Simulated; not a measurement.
Reactions of H2O3SW (`[O]=[W]([OH])([OH])=[S]`).

Gas-phase electronic energies from the program, PBE0-D4/def2-TZVP geometries. CBS: MP2 limit from def2 TZ/QZ plus the TZ coupled-cluster correction, frozen cores. This one scheme is used for every species. def2 core potentials past Kr. For Ta, W outer-core shells are correlated without core-valence functions, which leaves a few kJ/mol of doubt a bond. One conformer a species, not always the lowest.

Task: Order these by ΔE at CCSD(T)/CBS, lowest first. (Estimate.)
A. `[O]=[W]([OH])([OH])=[S]` + H–F → `[O]=[W]([OH])([F])=[S]` + H₂O
B. `[O]=[W]([OH])([OH])=[S]` + HCl → `[O]=[W]([OH])(=[S])[Cl]` + H₂O
C. `[O]=[W]([OH])([OH])=[S]` + NH₃ → `[NH2][W](=[O])([OH])=[S]` + H₂O
D. `[O]=[W]([OH])([OH])=[S]` + CH₄ → `[CH3][W](=[O])([OH])=[S]` + H₂O
E. `[O]=[W]([OH])([OH])=[S]` + `[NH2][Ta]([OH])(=[S])[Cl]` → `[O]=[W]([OH])(=[S])[Cl]` + `[NH2][Ta]([OH])([OH])=[S]`

Result: B (-0.33 eV), A (-0.19 eV), E (+0.01 eV), C (+0.21 eV), D (+1.03 eV).

Largest T1 diagnostic: 0.023, for `[O]=[W]([OH])([OH])=[S]`.

Wall-clock times of runs on species here: PBE0-D4/def2-TZVP vibrational analysis (12 runs), 0.8 s to 2.4 min each. They ran on 2 to 4 threads of various AMD EPYC, Arm Neoverse and Intel Xeon processors (where recorded), plus one NVIDIA H100 GPU for one of the runs. Some shared hosts and GPUs; development build.
